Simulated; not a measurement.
Computed with an electronic-structure code on PBE0-D4/def2-TZVP structures; ΔE is electronic, products minus reactants. CCSD(T)/CBS is the MP2 limit (def2-TZVPP, def2-QZVPP) plus CCSD(T) − MP2 in def2-TZVPP, frozen cores. This one scheme is used for every species. DFT in def2-TZVPP. One conformer a species, not always the lowest.

Reaction (ligand exchange at a B–N bond): `CC(C)NB(F)Cl` + `O[SiH3]` → `FB(Cl)O[SiH3]` + `CC(C)N`

Is it downhill or uphill in electronic energy at CCSD(T)/CBS, and by how much? (Estimate.)

The program gave: Downhill: ΔE = -3.6 kJ/mol.

What do these levels give: PBE-D4, ωB97X-V, MP2/def2-TZVPP, SCS-MP2/def2-TZVPP, CCSD(T)/def2-TZVPP, SCS-MP2/def2-QZVPP? (Estimate.)

The program gave: PBE-D4 1.4, ωB97X-V -4.1, MP2/def2-TZVPP -1.5, SCS-MP2/def2-TZVPP -4.9, CCSD(T)/def2-TZVPP -4.7, SCS-MP2/def2-QZVPP -4.7 kJ/mol.

Largest T1 diagnostic among the species: 0.012.

The D4 term adds +3.6 kJ/mol with B3LYP and +2.4 kJ/mol with PBE0; it sums over pairs of atoms, weighted by their polarisabilities, and B3LYP, whose exchange is more repulsive, gets the larger term. In def2-TZVPP, CCSD(T) changes the Hartree–Fock value by +14.5 kJ/mol (the triples alone add +2.1 kJ/mol) and MP2 changes it by +17.7 kJ/mol.

B3LYP here is the variant with VWN-RPA as its local correlation; programs differ in this.

Wall times of runs on species here (6 to 15 atoms): PBE0-D4/def2-TZVPP single point (4 runs), 1 to 5.5 s each on 2 to 4 threads, plus one NVIDIA H100 GPU for one of the runs; PBE0-D4/def2-TZVP vibrational analysis (3 runs), 22 s to 3.7 min each on 2 to 4 threads. They ran on AMD EPYC 7R13 or Arm Neoverse V2 (where recorded). Some hosts and some GPUs were shared, and the program was a development build.
